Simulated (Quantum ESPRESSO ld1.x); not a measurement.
The mean radii <r> (bohr) of the occupied orbitals of an atom or ion are listed with their occupations. Method: Dirac Kohn-Sham, exchange-only B88, spin-unpolarised, spherical densities, point nucleus; computed with ld1.x of Quantum ESPRESSO 7.5.

| orbital | occ. | <r> |
|---|---|---|
| 1s1/2 | 2 | 0.01138 |
| 2s1/2 | 2 | 0.04689 |
| 2p1/2 | 2 | 0.03730 |
| 2p3/2 | 4 | 0.04918 |
| 3s1/2 | 2 | 0.1231 |
| 3p1/2 | 2 | 0.1149 |
| 3p3/2 | 4 | 0.1361 |
| 3d3/2 | 4 | 0.1165 |
| 3d5/2 | 6 | 0.1225 |
| 4s1/2 | 2 | 0.2651 |
| 4p1/2 | 2 | 0.2619 |
| 4p3/2 | 4 | 0.3018 |
| 4d3/2 | 4 | 0.2947 |
| 4d5/2 | 6 | 0.3059 |
| 4f5/2 | 6 | 0.2873 |
| 4f7/2 | 8 | 0.2926 |
| 5s1/2 | 2 | 0.5349 |
| 5p1/2 | 2 | 0.5497 |
| 5p3/2 | 4 | 0.6330 |
| 5d3/2 | 4 | 0.6868 |
| 5d5/2 | 6 | 0.7147 |
| 6s1/2 | 2 | 1.169 |
| 6p1/2 | 1.66667 | 1.291 |
| 6p3/2 | 3.33333 | 1.559 |
| 5f5/2 | 6 | 0.9653 |
| 5f7/2 | 8 | 0.9970 |
| 7s1/2 | 1 | 2.947 |
| 6d3/2 | 0.4 | 2.285 |
| 6d5/2 | 0.6 | 2.420 |

Name the element and its charge. Open shells, if any, are shared by 2j + 1.

Answer. Z = 103, lawrencium, charge +2: Lr2+ in [Hg] 5f14 6p5 7s1 6d1. The 1s radius gives Z: for a bare nucleus <r> = (2 gamma + 1)/(2Z) with gamma = sqrt(1 - (Z/c)^2), 0.01126 bohr for Z = 103, and screening makes it slightly larger (0.01138 here). The occupations add up to 101, and the charge is Z minus that.

The run behind this took 0.91 s on one thread (processor not recorded).
